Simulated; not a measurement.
# Redistribution: C3H9B + C3H7Br → BH(CH3)2 + C4H9Br

Gas-phase species: C3H9B `CBCC`, singlet; C3H7Br (2-bromopropane) `CC(C)Br`, singlet; BH(CH3)2, singlet; C4H9Br (2-bromo-2-methylpropane) `CC(C)(C)Br`, singlet. The partners trade CH3 for H; both sit on C, so the bond types are kept.

Shapes, held fixed at every level: PBE0-D4/def2-TZVP. Flexible molecules stand in one conformer, not always the lowest. Programs: an electronic-structure code. The zero-point and thermal change to 298 K, harmonic and unscaled (PBE0-D4/def2-TZVP), is -2.8 kJ/mol.

(1) Estimate ΔH(298 K) of this reaction.

Answers

(1) The highest level, CCSD(T)/def2-TZVPP, gives ΔH(298 K) = -25.1 kJ/mol; the levels span -29.1 to -15.0. The column of differences is taken from that level and isn't an error. No measured value is set beside it here. Relativity is left out for Br. Outer-core shells of Br are correlated, in sets that cover them unevenly.

```csv
level,kind,ΔH(298 K) (kJ/mol),less CCSD(T)/def2-TZVPP
HF/def2-SVP,Hartree–Fock,-16.2,+8.9
HF/def2-TZVPP,Hartree–Fock,-15.0,+10.1
BHLYP-D4/def2-TZVPP,global hybrid,-20.8,+4.3
PBE0-D4/def2-TZVPP,global hybrid,-20.3,+4.8
r2SCAN0-D4/def2-TZVPP,global hybrid,-22.9,+2.2
MP2/def2-TZVPP,perturbation theory,-29.1,-4.0
CCSD/def2-SVP,coupled cluster or CI,-24.4,+0.7
CCSD(T)/def2-TZVPP,coupled cluster or CI,-25.1,0.0
```

Cost: 24 timed runs behind this (inputs of 10 to 14 atoms) took 2.5 s to 5.4 min of wall time each (median 4.7 s), on 2 to 4 threads of AMD EPYC 7R13 or Arm Neoverse V1 (where recorded), plus one NVIDIA H100 GPU for 6 of the runs. Some hosts and some GPUs were shared, so the times are rough. The program was a development build.
